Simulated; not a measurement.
Results of a calculation; reference values are marked as such.
Isoelectronic series with 43 electrons, all held in the configuration [Kr] 4d7, which need not be the ground one along the series. Code: a radial shooting solver on a logarithmic mesh with Libxc functionals. Model: scalar-relativistic Kohn-Sham, BLYP, spin-unpolarised, spherical densities, finite nucleus; Fermi nuclear charge, rms radius of each element as measured or else 0.836 A^(1/3) + 0.57 fm. Total energies (hartree) and mean radii <r> (bohr):

ion    E (hartree)      4d      4p
Es56+  -31430.9756  0.2816  0.2824
Fm57+  -32216.3537  0.2776  0.2784
Md58+  -33015.7322  0.2737  0.2745
No59+  -33829.1598  0.2699  0.2707
Lr60+  -34656.4261  0.2662  0.2669
Rf61+  -35498.8052  0.2627  0.2633
Db62+  -36356.1624  0.2592  0.2597
Sg63+  -37228.8406  0.2558  0.2562
Bh64+  -38117.2004  0.2524  0.2528
Hs65+  -39021.8890  0.2492  0.2495
Mt66+  -39941.7744  0.2460  0.2462
Ds67+  -40878.8299  0.2429  0.2430
Rg68+  -41833.9450  0.2399  0.2399

Run times: 13 timed runs behind this took 0.14 to 0.15 s of wall time each (median 0.14 s), on one thread (processor not recorded).
